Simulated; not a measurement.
Relaxation of a periodic cell of 14 atoms, NaH$_{8}$BrO$_{4}$ (contents 4 H2O + 1 Na + 1 Br, density as packed 1.36 g/cm³ with natural masses), to a largest force component of 0.3 eV/Å in at most 15 steps.

Computed with DFT PBEsol, scalar-relativistic, plane waves, PAW. Settings: cutoff 420 eV, k mesh 1x1x1, fermi-dirac smearing 0.05 eV, no spin polarisation.

```xyz
14
Lattice="5.9740 0.0000 0.0000 0.0000 5.9740 0.0000 0.0000 0.0000 5.9740" Properties=species:S:1:pos:R:3:forces:R:3
O 1.141 4.831 5.139 -0.48 0.63 -0.98
H 0.678 4.501 5.923 0.22 -0.47 0.36
H 0.456 5.306 4.646 0.11 0.20 -0.11
O 2.902 4.461 1.471 0.14 1.17 0.70
H 3.646 4.970 1.825 0.19 0.10 0.10
H 3.316 3.831 0.863 -0.12 -0.66 -0.24
O 5.018 2.381 1.341 -0.95 -0.09 1.27
H 5.889 2.376 1.763 0.90 0.16 -0.64
H 4.863 1.453 1.111 -0.07 -0.13 -0.28
O 1.750 2.026 3.456 -0.07 -1.01 -1.34
H 0.850 2.327 3.651 0.28 0.45 0.53
H 1.624 1.318 2.808 0.16 0.06 -0.47
Na 4.585 0.993 3.987 -0.69 0.54 0.27
Br 1.791 2.284 0.157 0.39 -0.95 0.82
```

Question: Where does it end, and by what steps?

Answer: It did not converge within its limit. Limits of this set-up: coarse k mesh. After 14 steps the energy has fallen by 5.637 eV; O1 moved furthest, 1.35 Å. Joined: O1–Na13, O4–Na13.

```json
{"step": "0", "energy less start (eV)": "0.0000", "largest force component (eV/Å)": "1.336", "accepted": "yes"}
{"step": "1", "energy less start (eV)": "-0.9714", "largest force component (eV/Å)": "1.409", "accepted": "yes"}
{"step": "2", "energy less start (eV)": "-1.6356", "largest force component (eV/Å)": "2.164", "accepted": "yes"}
{"step": "3", "energy less start (eV)": "-2.3933", "largest force component (eV/Å)": "1.306", "accepted": "yes"}
{"step": "4", "energy less start (eV)": "-3.0026", "largest force component (eV/Å)": "1.711", "accepted": "yes"}
{"step": "5", "energy less start (eV)": "-3.5304", "largest force component (eV/Å)": "2.594", "accepted": "yes"}
{"step": "6", "energy less start (eV)": "-3.9684", "largest force component (eV/Å)": "2.477", "accepted": "yes"}
{"step": "7", "energy less start (eV)": "-4.3304", "largest force component (eV/Å)": "1.820", "accepted": "yes"}
{"step": "8", "energy less start (eV)": "-4.6222", "largest force component (eV/Å)": "1.612", "accepted": "yes"}
{"step": "9", "energy less start (eV)": "-4.8603", "largest force component (eV/Å)": "1.307", "accepted": "yes"}
{"step": "10", "energy less start (eV)": "-5.0826", "largest force component (eV/Å)": "0.892", "accepted": "yes"}
{"step": "11", "energy less start (eV)": "-5.2646", "largest force component (eV/Å)": "0.375", "accepted": "yes"}
{"step": "12", "energy less start (eV)": "-5.4217", "largest force component (eV/Å)": "0.315", "accepted": "yes"}
{"step": "13", "energy less start (eV)": "-5.5551", "largest force component (eV/Å)": "0.526", "accepted": "yes"}
{"step": "14", "energy less start (eV)": "-5.6366", "largest force component (eV/Å)": "0.591", "accepted": "yes"}
```

```xyz
14
Lattice="5.9740 0.0000 0.0000 0.0000 5.9740 0.0000 0.0000 0.0000 5.9740" Properties=species:S:1:pos:R:3
O 0.076 5.286 4.439
H 0.436 4.587 5.034
H 0.860 5.807 4.135
O 3.638 4.957 1.798
H 4.357 4.278 1.770
H 2.859 4.443 1.448
O 4.911 1.970 2.055
H 5.733 2.205 1.553
H 4.243 1.779 1.370
O 2.005 1.141 3.585
H 1.818 1.838 4.275
H 1.802 1.559 2.703
Na 4.224 0.296 3.563
Br 1.547 2.912 0.413
```

Run time: 15 s on 1 thread of Arm Neoverse V2 (shared host), peak memory 0.3 GiB.
